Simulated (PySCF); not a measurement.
## Polarisability and C₆ of Ds⁸⁹⁺ (darmstadtium, charge +89)

[Ar] 3d3, high-spin 4F determinant. Computed with PySCF 2.14 in an even-tempered Gaussian basis (16 s from 36 bohr⁻², ratio 2.5; 10 p from 46 bohr⁻², ratio 2.5; 7 d from 46 bohr⁻², ratio 2.5; 4 f from 170 bohr⁻², ratio 2.7; 3 g from 250 bohr⁻², ratio 2.7), with the non-relativistic Hamiltonian (point nucleus). Coupled (time-dependent) response in atomic units; α is the mean over directions.

```json
{"method": "UHF", "mean α (bohr³)": "0.001056", "C₆ (like pair)": "2.275e-05", "S(−4)": "2.649e-06"}
{"method": "PBE0", "mean α (bohr³)": "0.001052", "C₆ (like pair)": "2.260e-05", "S(−4)": "2.645e-06"}
```

S(−4) is the Cauchy moment in α(ω) = α(0) + S(−4) ω² + …

Spin-orbit coupling is absent.

α(iu) at PBE0:

| u (hartree) | α(iu) (bohr³) |
| --- | --- |
| 0 | 0.001052 |
| 3.00 | 0.001029 |
| 6.00 | 0.0009657 |
| 12.0 | 0.0007830 |
| 18.0 | 0.0006092 |
| 24.0 | 0.0004796 |
| 30.0 | 0.0003897 |
| 45.0 | 0.0002672 |
| 60.0 | 0.0002114 |
| 90.0 | 0.0001621 |
| 150 | 0.0001220 |

For an ion, C₆ is the dispersion term alone; charge-induced terms of lower order in 1/R come first.

A non-relativistic calculation at this Z misses sizeable relativistic shifts. Spin-orbit coupling is strong in this species (close to jj coupling), so the high-spin LS determinant is a model state, not a physical level.
